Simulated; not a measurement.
# What each rung costs, and what it gives

Saddle point of C$_{3}$H$_{10}$Si, singlet (C₃H₁₀Si (CC(C)[SiH3]) → C₃H₆ (C=CC) + SiH₄; bonds formed: Si1–H5; bonds broken: Si1–C2, C4–H5), PBE0-D4/def2-TZVP structure:

```xyz
14
angstrom
Si 0.6773 -0.7021 1.2741
C -0.6754 -0.0420 -0.3324
C -0.1352 -0.2396 -1.7230
C -0.4438 1.1497 0.3717
H 0.6200 0.8894 1.5256
H -0.5971 -0.8093 2.0502
H 1.6916 -0.4072 0.2172
H 1.4283 -1.8276 1.9644
H -1.5989 -0.5632 -0.1056
H -0.8194 0.1880 -2.4644
H 0.8342 0.2473 -1.8441
H -0.0077 -1.2966 -1.9649
H 0.1904 1.9128 -0.0704
H -1.1643 1.5006 1.1018
```

Barriers are electronic and count from the start structure reached by relaxing down the imaginary mode.

Basis: as named in each row; cores frozen in the correlated methods. B3LYP uses VWN-RPA correlation. Extrapolation: Hartree–Fock as exp(−7.88 √X), correlation as X^−2.97.

Times are rough, for one single point on 4 threads of a shared host (Arm Neoverse V2).

The estimate by CCSD(T) at an estimated basis limit (MP2 extrapolated from triple and quadruple zeta, plus CCSD(T) − MP2 in triple zeta) is 347.7 kJ/mol.

```json
{"method": "HF", "basis": "STO-3G", "time (s)": "under 1", "barrier (kJ/mol)": "677.1", "method less estimate": "329.4"}
{"method": "PBE-D4", "basis": "STO-3G", "time (s)": "under 1", "barrier (kJ/mol)": "479.3", "method less estimate": "131.7"}
{"method": "SPW92", "basis": "def2-SVP", "time (s)": "under 1", "barrier (kJ/mol)": "303.2", "method less estimate": "-44.4"}
{"method": "B3LYP-D4", "basis": "6-31G", "time (s)": "under 1", "barrier (kJ/mol)": "371.8", "method less estimate": "24.2"}
{"method": "PBE-D4", "basis": "def2-SVP", "time (s)": "1", "barrier (kJ/mol)": "313.7", "method less estimate": "-34.0"}
{"method": "PBE0-D4", "basis": "def2-SVP", "time (s)": "1", "barrier (kJ/mol)": "340.7", "method less estimate": "-6.9"}
{"method": "SPW92", "basis": "def2-TZVPP", "time (s)": "2", "barrier (kJ/mol)": "294.3", "method less estimate": "-53.4"}
{"method": "PBE-D4", "basis": "def2-TZVPP", "time (s)": "2", "barrier (kJ/mol)": "304.9", "method less estimate": "-42.7"}
{"method": "BLYP-D4", "basis": "def2-TZVPP", "time (s)": "2", "barrier (kJ/mol)": "317.9", "method less estimate": "-29.8"}
{"method": "B3LYP-D4", "basis": "def2-TZVPP", "time (s)": "3", "barrier (kJ/mol)": "338.9", "method less estimate": "-8.7"}
{"method": "BHLYP-D4", "basis": "def2-TZVPP", "time (s)": "3", "barrier (kJ/mol)": "370.0", "method less estimate": "22.4"}
{"method": "PBE0-D4", "basis": "def2-TZVPP", "time (s)": "3", "barrier (kJ/mol)": "331.5", "method less estimate": "-16.1"}
{"method": "CAM-B3LYP-D4", "basis": "def2-TZVPP", "time (s)": "4", "barrier (kJ/mol)": "355.2", "method less estimate": "7.6"}
{"method": "wB97M-V", "basis": "def2-SVP", "time (s)": "5", "barrier (kJ/mol)": "352.3", "method less estimate": "4.7"}
{"method": "r2SCAN-D4", "basis": "def2-TZVPP", "time (s)": "5", "barrier (kJ/mol)": "323.3", "method less estimate": "-24.4"}
{"method": "CCSD(T)", "basis": "def2-SVP", "time (s)": "6", "barrier (kJ/mol)": "364.7", "method less estimate": "17.0"}
{"method": "r2SCAN0-D4", "basis": "def2-TZVPP", "time (s)": "6", "barrier (kJ/mol)": "341.5", "method less estimate": "-6.1"}
{"method": "RPA on PBE", "basis": "def2-TZVPP", "time (s)": "6", "barrier (kJ/mol)": "343.3", "method less estimate": "-4.3"}
{"method": "B2PLYP", "basis": "def2-TZVPP", "time (s)": "7", "barrier (kJ/mol)": "346.1", "method less estimate": "-1.5"}
{"method": "PBE-QIDH", "basis": "def2-TZVPP", "time (s)": "8", "barrier (kJ/mol)": "350.8", "method less estimate": "3.1"}
{"method": "wB97X-V", "basis": "def2-TZVPP", "time (s)": "8", "barrier (kJ/mol)": "355.8", "method less estimate": "8.1"}
{"method": "wB97M-V", "basis": "def2-TZVPP", "time (s)": "10", "barrier (kJ/mol)": "343.3", "method less estimate": "-4.4"}
{"method": "B97M-V", "basis": "def2-TZVPP", "time (s)": "11", "barrier (kJ/mol)": "326.7", "method less estimate": "-20.9"}
{"method": "MP2", "basis": "def2-QZVPP", "time (s)": "33", "barrier (kJ/mol)": "349.4", "method less estimate": "1.8"}
{"method": "CCSD(T)", "basis": "def2-TZVPP", "time (s)": "180", "barrier (kJ/mol)": "348.5", "method less estimate": "0.8"}
```

All methods are single points on the PBE0-D4 structures.

T1 diagnostic: at most 0.016.
